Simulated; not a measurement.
The numbers below are computed, except where a source is named.
Neutral gadolinium, 64 electrons, occupied as [Kr] 4d10 4f7 5s2 5p5 5d1 6s2 5f1 (not the ground configuration).

Code: a radial shooting solver on a logarithmic mesh with Libxc functionals. Model: Dirac Kohn-Sham, PW91, spin-unpolarised, spherical densities, finite nucleus; open shells are shared between the two j in proportion to 2j + 1; Fermi nuclear charge, rms radius 5.1569 fm.

Energy parts (eV):
total: -306927.55
kinetic: 334645.14
electron-nucleus: -753322.60
Hartree: 118572.65
exchange-correlation: -6822.74

Orbitals (lengths in bohr, moments of r in powers of bohr; r(max) is where P^2 peaks; r(90%) holds 90 % of the orbital's charge):
orbital,occ.,eigenvalue (eV),r(max),<r^2>,r(90%),<1/r>,small-component weight
1s1/2,2,-50057.40,0.01392,0.0006549,0.0396,71.65,5.68e-02
2s1/2,2,-8269.560,0.07917,0.01022,0.144,17.10,1.26e-02
2p1/2,2,-7853.973,0.05980,0.007416,0.128,17.08,1.26e-02
2p3/2,4,-7157.883,0.06563,0.008650,0.137,15.09,1.17e-02
3s1/2,2,-1840.689,0.2245,0.06815,0.358,6.231,3.98e-03
3p1/2,2,-1660.367,0.2117,0.06348,0.351,6.147,3.92e-03
3p3/2,4,-1517.581,0.2240,0.07055,0.369,5.643,3.66e-03
3d3/2,4,-1205.796,0.1780,0.05633,0.341,5.521,3.54e-03
3d5/2,6,-1174.685,0.1814,0.05830,0.347,5.396,3.47e-03
4s1/2,2,-378.4560,0.5160,0.3452,0.794,2.605,1.26e-03
4p1/2,2,-308.2272,0.5203,0.3631,0.822,2.498,1.19e-03
4p3/2,4,-276.4424,0.5464,0.4018,0.864,2.328,1.10e-03
4d3/2,4,-160.6528,0.5542,0.4605,0.947,2.110,9.32e-04
4d5/2,6,-154.9062,0.5627,0.4757,0.962,2.068,9.08e-04
5s1/2,2,-58.7943,1.192,1.958,1.90,1.011,2.77e-04
5p1/2,1.66667,-39.1233,1.293,2.442,2.14,0.8992,2.24e-04
5p3/2,3.33333,-34.5562,1.366,2.746,2.27,0.8399,2.01e-04
4f5/2,3,-18.6906,0.5640,0.9153,1.43,1.546,5.45e-04
4f7/2,4,-17.9228,0.5688,0.9410,1.45,1.529,5.35e-04
5d3/2,0.4,-9.4619,1.805,6.199,3.56,0.5650,9.33e-05
5d5/2,0.6,-9.0698,1.843,6.482,3.64,0.5518,8.93e-05
6s1/2,2,-8.8737,3.073,13.39,4.98,0.3670,4.37e-05
6p1/2,0,-5.1739,3.668,20.19,6.19,0.2987,2.95e-05
6p3/2,0,-4.6880,3.865,22.55,6.54,0.2823,2.68e-05
7s1/2,0,-1.8505,7.591,92.33,13.2,0.1398,7.51e-06
6d3/2,0,-1.1691,7.162,104.7,14.7,0.1365,6.99e-06
6d5/2,0,-1.1466,7.264,109.1,15.0,0.1334,6.69e-06
5f5/2,0.428571,-0.4230,15.80,297.7,23.3,0.06938,1.10e-06
5f7/2,0.571429,-0.4229,15.81,297.9,23.3,0.06936,1.10e-06

The highest occupied level is 5f7/2 at -0.423 eV. The configuration is held as typed, so some empty levels lie below it. The density falls to 0.001 e/bohr^3 at r = 4.85 bohr. Summed over all electrons, <r^2> = 363.5 bohr^2, which gives a Langevin (diamagnetic) susceptibility term of -288 x 10^-6 cm^3/mol.

Run time: the run behind this needed 0.29 s on one thread (processor not recorded).
